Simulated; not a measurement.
Values are calculated unless marked as measured or tabulated.
All-electron atom: Db I in [Rn] 5f14 6d3 7s2. Level of theory: Dirac Kohn-Sham, BLYP, spin-unpolarised, spherical densities, point nucleus; open shells fill j = l - 1/2 first (a radial shooting solver on a logarithmic mesh with Libxc functionals).

Unscreened Slater integrals over Kohn-Sham orbitals (hartree). Large and small components are both included. Empty in this configuration: 6d5/2.

| integral | value |
|---|---|
| F0(6d3/2,6d3/2) | 0.36998 |
| F2(6d3/2,6d3/2) | 0.18547 |
| F0(6d3/2,7s1/2) | 0.31475 |
| G2(6d3/2,7s1/2) | 0.12205 |
| F0(6d3/2,5f7/2) | 0.48187 |
| F2(6d3/2,5f7/2) | 0.13321 |
| G3(6d3/2,5f7/2) | 0.047884 |
| G5(6d3/2,5f7/2) | 0.036531 |
| F0(6d3/2,5f5/2) | 0.48338 |
| F2(6d3/2,5f5/2) | 0.12934 |
| G1(6d3/2,5f5/2) | 0.055678 |
| G3(6d3/2,5f5/2) | 0.044136 |
| F0(6d3/2,6d5/2) | 0.34839 |
| F2(6d3/2,6d5/2) | 0.17216 |
| G2(6d3/2,6d5/2) | 0.17128 |
| G4(6d3/2,6d5/2) | 0.11046 |
| F0(7s1/2,7s1/2) | 0.28566 |
| F0(7s1/2,5f7/2) | 0.36725 |
| G3(7s1/2,5f7/2) | 0.015623 |
| F0(7s1/2,5f5/2) | 0.36798 |
| G3(7s1/2,5f5/2) | 0.014779 |
| F0(7s1/2,6d5/2) | 0.30191 |
| G2(7s1/2,6d5/2) | 0.12862 |
| F0(5f7/2,5f7/2) | 0.99079 |
| F2(5f7/2,5f7/2) | 0.49461 |
| F4(5f7/2,5f7/2) | 0.32503 |
| F6(5f7/2,5f7/2) | 0.23960 |
| F0(5f7/2,5f5/2) | 1.0051 |
| F2(5f7/2,5f5/2) | 0.50200 |
| F4(5f7/2,5f5/2) | 0.33009 |
| G2(5f7/2,5f5/2) | 0.50088 |
| G4(5f7/2,5f5/2) | 0.32948 |
| G6(5f7/2,5f5/2) | 0.24300 |
| F0(5f7/2,6d5/2) | 0.43792 |
| F2(5f7/2,6d5/2) | 0.10908 |
| F4(5f7/2,6d5/2) | 0.051725 |
| G1(5f7/2,6d5/2) | 0.045198 |
| G3(5f7/2,6d5/2) | 0.035830 |
| G5(5f7/2,6d5/2) | 0.027519 |
| F0(5f5/2,5f5/2) | 1.0201 |
| F2(5f5/2,5f5/2) | 0.51021 |
| F4(5f5/2,5f5/2) | 0.33583 |
| F0(5f5/2,6d5/2) | 0.43908 |
| F2(5f5/2,6d5/2) | 0.10566 |
| F4(5f5/2,6d5/2) | 0.049234 |
| G1(5f5/2,6d5/2) | 0.040421 |
| G3(5f5/2,6d5/2) | 0.032865 |
| G5(5f5/2,6d5/2) | 0.025457 |
| F0(6d5/2,6d5/2) | 0.32987 |
| F2(6d5/2,6d5/2) | 0.16252 |
| F4(6d5/2,6d5/2) | 0.10433 |

Timing: the run behind this needed 0.23 s of wall time on one thread (processor not recorded).
